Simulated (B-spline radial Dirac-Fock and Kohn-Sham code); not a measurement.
## Auger decay of the N4 hole in Lr²⁺

System: Lr²⁺, 1s2 2s2 2p6 3s2 3p6 3d10 4s2 4p6 4d10 4f14 5s2 5p6 5d10 5f14 6s2 6p6 7s1.

Level of theory: independent-particle radiative and Coulomb Auger rates from relativistic LDA hole-state orbitals, with Dirac-Fock energies; a radial B-spline solver. Kinetic energies are configuration averages from the vacuum level; the two-hole energies are estimated from single-hole states.

```tsv
transition	kinetic energy (eV)	width (meV)	share (%)
N4-N6O2	36.60	807	12.4
N4-N6O3	155.2	890	13.7
N4-N6O4	290.0	901	13.8
N4-N6O5	307.5	931	14.3
N4-N7O4	311.0	942	14.5
N4-N6P1	–	177	2.7
N4-N6P2	432.0	141	2.2
N4-O1O4	452.1	83.8	1.3
N4-N6P3	453.1	121	1.9
N4-N6O6	461.3	103	1.6
N4-N6O7	463.8	100	1.5
N4-O3O4	659.3	127	1.9
N4-O4O4	793.1	86.4	1.3
N4-O4O5	810.1	166	2.6
N4-O4O6	963.7	98.2	1.5
N4-O4O7	964.7	134	2.1
```

A dash stands for an energy that rests on an unreliable hole state.

Coster-Kronig rates are the weakest part of this model and often come out 1.5 to 2.5 times too large. The listed channels hold 89 % of the non-radiative rate. Summed by principal shells, of 6.51 eV in all: NNO 76.8 %, NOO 14.5 %, NNP 7.5 %, NOP 0.9 %, NNQ 0.2 %.

Values without a named source are computed, but for edge energies of neutral atoms, which are taken from tables.
